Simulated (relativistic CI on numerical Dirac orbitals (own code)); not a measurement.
# Radial parameters of Rg36+

Computed by Dirac-Coulomb-Breit CI, KLI orbitals optimised for each configuration, QED by a radiative potential, unscaled Slater integrals (own radial code, finite nucleus).

Slater integrals F^k, G^k are unscaled and averaged over j, outside the closed core [Kr] 4d10 4f14; ζ comes from projecting the Hamiltonian with its Breit term on Σ l·s of the shell.

- 5s2 5p6 5d7: F^2(5d,5d) = 191930, F^4(5d,5d) = 133020, ζ(5d) = 116650 cm⁻¹; <r>(5d) = 0.539, <r^2>(5d) = 0.327 (bohr units).
- 5s2 5p6 5d6 5f: F^2(5d,5d) = 191960, F^4(5d,5d) = 133040, ζ(5d) = 116870, F^2(5d,5f) = 184090, F^4(5d,5f) = 126280, G^1(5d,5f) = 226570, G^3(5d,5f) = 146590, G^5(5d,5f) = 107690, ζ(5f) = 21384 cm⁻¹; <r>(5d) = 0.5389, <r^2>(5d) = 0.3269, <r>(5f) = 0.5678, <r^2>(5f) = 0.3657 (bohr units).
- 5s2 5p5 5d8: ζ(5p) = 1.2218e+06, F^2(5d,5d) = 192010, F^4(5d,5d) = 133070, F^2(5p,5d) = 197430, G^1(5p,5d) = 240950, G^3(5p,5d) = 154430, ζ(5d) = 117100 cm⁻¹; <r>(5p) = 0.4937, <r^2>(5p) = 0.2739, <r>(5d) = 0.5387, <r^2>(5d) = 0.3267 (bohr units).

Question: Give the Racah parameters of the d shell in 5s2 5p6 5d7.

Answer: B = F²/49 − 5F⁴/441 = 2409 cm⁻¹ and C = 35F⁴/441 = 10557 cm⁻¹.

Averages of the first 10 configurations, taken without configuration mixing, which lowers the lowest level and can move excited configurations by several eV; other configurations of the list can lie among them:

```
    Configuration  Parity  States  Average energy above the lowest level (eV)
      5s2 5p6 5d7    even     120                                        47.4
   5s2 5p6 5d6 5f     odd    2940                                       271.6
      5s2 5p5 5d8     odd     270                                       319.0
      5s2 5p4 5d9    even     150                                       593.4
   5s2 5p6 5d6 5g    even    3780                                       483.9
   5s2 5p6 5d6 6s    even     420                                       312.3
       5s 5p6 5d8    even      90                                       586.2
5s2 5p6 5d5 5f 6s     odd    7056                                       537.7
   5s2 5p6 5d6 6p     odd    1260                                       428.4
  5s2 5p6 5d5 6s2    even     252                                       581.4
```

Timing: the calculation behind this took 4.3 s on one thread (processor not recorded).
